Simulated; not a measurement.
Program: an electronic-structure code. Geometries: PBE0-D4/def2-TZVP. ΔE: electronic, gas phase. CCSD(T)/CBS is the MP2 limit (def2-TZVPP, def2-QZVPP) plus CCSD(T) − MP2 in def2-TZVPP, frozen cores. DFT in def2-TZVPP. B3LYP here is the variant with VWN-RPA as its local correlation; programs differ in this. One conformer a species, not always the lowest.

Consider the formal exchange of groups at the Si–H bond: `C[SiH2][SiH2]O` + `CC(C)(C)NN` → `C[SiH2][SiH](N)O` + `CC(C)(C)N`.

CCSD(T)/CBS gives -230.6 kJ/mol.

Task: Another level gave -214.0 kJ/mol. Which?
A. PBE/def2-TZVPP
B. PBE0-D4/def2-TZVPP
C. B3LYP-D4/def2-TZVPP
D. B2PLYP/def2-TZVPP

Result: A. PBE -214.0, B2PLYP -228.5, B3LYP-D4 -223.3, PBE0-D4 -219.3 kJ/mol.

Largest T1 diagnostic among the species: 0.012.

From PBE to PBE0 (25 % exact exchange), in def2-TZVPP and without D4, ΔE moves by −5.6 kJ/mol.

CCSD(T)/CBS has its own doubt, a few kJ/mol and more with outer-core shells, so smaller differences from it don't rank the levels.

Wall times of runs on species here: CCSD(T)/def2-TZVPP single point (4 runs), 17 s to 10 min each. They ran on 2 to 4 threads of various AMD EPYC and Arm Neoverse processors (where recorded), plus one NVIDIA H100 GPU for one of the runs. Some shared hosts and GPUs; development build.
